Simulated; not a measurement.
Computed with an electronic-structure code on PBE0-D4/def2-TZVP structures; ΔE is electronic, products minus reactants. CCSD(T)/CBS is the MP2 limit (def2-TZVPP, def2-QZVPP) plus CCSD(T) − MP2 in def2-TZVPP, frozen cores. Functionals use def2-TZVPP. B3LYP here is the variant with VWN-RPA as its local correlation; programs differ in this. For Br, Ge outer-core shells are correlated without core-valence functions, which leaves a few kJ/mol of doubt a bond. Scalar relativity is left out up to krypton.

`FC(F)=[CH][GeH3]` + `CC(F)Br` → `C[CH]([GeH3])Br` + `FC=C(F)F`  (formal exchange of groups at a Ge–C bond)

| level | ΔE (kcal/mol) | difference from CCSD(T)/CBS |
| --- | --- | --- |
| PBE-D4 | 13.5 | 0.4 |
| B3LYP-D4 | 13.8 | 0.7 |
| ωB97X-V | 14.4 | 1.3 |
| PBE | 14.1 | 1.0 |
| PBE0 | 14.3 | 1.2 |
| B3LYP | 14.8 | 1.7 |
| SCS-MP2/def2-TZVPP | 14.1 | 1.0 |
| HF/def2-QZVPP | 15.7 | 2.6 |
| MP2/def2-QZVPP | 13.8 | 0.7 |
| HF/CBS(def2) | 15.7 | 2.6 |
| CCSD(T)/CBS | 13.1 | 0 |

Largest T1 diagnostic among the species: 0.013.

In def2-TZVPP, CCSD(T) changes the Hartree–Fock value by −2.1 kcal/mol (the triples alone add −0.1 kcal/mol) and MP2 changes it by −1.6 kcal/mol. The D4 term adds −1.0 kcal/mol with B3LYP and −0.6 kcal/mol with PBE0; it sums over pairs of atoms, weighted by their polarisabilities, and B3LYP, whose exchange is more repulsive, gets the larger term.

CCSD(T)/CBS has its own doubt, a few kJ/mol and more with outer-core shells, so smaller differences from it don't rank the levels.

Wall-clock times of runs on species here (6 to 11 atoms): PBE-D4/def2-TZVPP single point (4 runs), 1.2 to 4 s each on 2 to 4 threads; CCSD(T)/def2-TZVPP single point (4 runs), 3.5 s to 5 min each on 2 to 4 threads, plus one NVIDIA H100 GPU for one of the runs. They ran on AMD EPYC 7R13 or Arm Neoverse N1 (where recorded). Some hosts and some GPUs were shared, so the times are rough. The program was a development build.
